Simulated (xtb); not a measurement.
Here is a job for xtb.
```
$ xtb mol.xyz --gfn 0 --chrg 1 --uhf 1 --gbsa chcl3 --json

# file mol.xyz
3

O     -0.04383216     1.02148558     0.01469068
H     -0.96672120     1.40203158     0.00503415
Cl     0.07749285    -0.56317154    -0.00720939
```

Task: Estimate the total energy that xtb with GFN0-xTB with GBSA(chcl3) returns for this input.

Result: -6.2553 Eh. Though GBSA was requested, xtb reports a solvation free energy of zero here, which is not physical for a cation, so this energy should not be used to judge the effect of the solvent.

Task: Give the partial charges in atom order at the level GFN0-xTB with GBSA(chcl3).

Result: O1 0.16, H2 0.48, Cl3 0.36
